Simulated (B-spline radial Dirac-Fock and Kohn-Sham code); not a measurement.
# Diagram lines of Lr

System: atomic lawrencium in the configuration [Rn] 5f14 6d1 7s1 7p1 (an excited configuration).

The run's input, task.json:

```json
{"items": [{
  "Z": 103,
  "q": 0,
  "cfg": [[1, 0, 2], [2, 0, 2], [2, 1, 6], [3, 0, 2], [3, 1, 6], [3, 2, 10], [4, 0, 2], [4, 1, 6], [4, 2, 10], [4, 3, 14], [5, 0, 2], [5, 1, 6], [5, 2, 10], [5, 3, 14], [6, 0, 2], [6, 1, 6], [6, 2, 1], [7, 0, 1], [7, 1, 1]],
  "A": 266,
  "rrms": 5.9465,
  "do": ["binding"]
}]}
```

Run with: `python xray_run.py task.json out`

Model: multi-electron Dirac-Fock with separately optimised hole states, Breit and Lamb-shift corrections added in first order. Program: a radial atomic solver. A line energy is the difference of two single-hole energies; the list is a selection of electric-dipole transitions between resolved j subshells. Correlation energy is missing from these numbers.

| line | energy (eV) | wavelength (Å) |
| --- | --- | --- |
| K-P3 | 152931.3 | 0.081072 |
| K-P2 | 152911.9 | 0.081082 |
| K-O3 | 152644.1 | 0.081224 |
| K-O2 | 152527.8 | 0.081286 |
| Kβ2' | 151431.1 | 0.081875 |
| Kβ2'' | 150984.4 | 0.082117 |
| Kβ1 | 147086.8 | 0.084293 |
| Kβ3 | 145475.6 | 0.085227 |
| Kα1 | 130599.3 | 0.094935 |
| Kα2 | 123854.3 | 0.10010 |
| L1-P3 | 30066.2 | 0.41237 |
| L1-P2 | 30046.9 | 0.41264 |
| Lγ4 | 29779.1 | 0.41635 |
| L1-O2 | 29662.8 | 0.41798 |
| L2-Q1 | 29100.8 | 0.42605 |
| Lγ6 | 28923.2 | 0.42867 |
| L2-O1 | 28583.0 | 0.43377 |
| Lγ3 | 28566.0 | 0.43403 |
| Lγ2 | 28119.3 | 0.44092 |
| Lγ1 | 27907.7 | 0.44427 |

Values without a named source are computed, but for edge energies of neutral atoms, which are taken from tables.
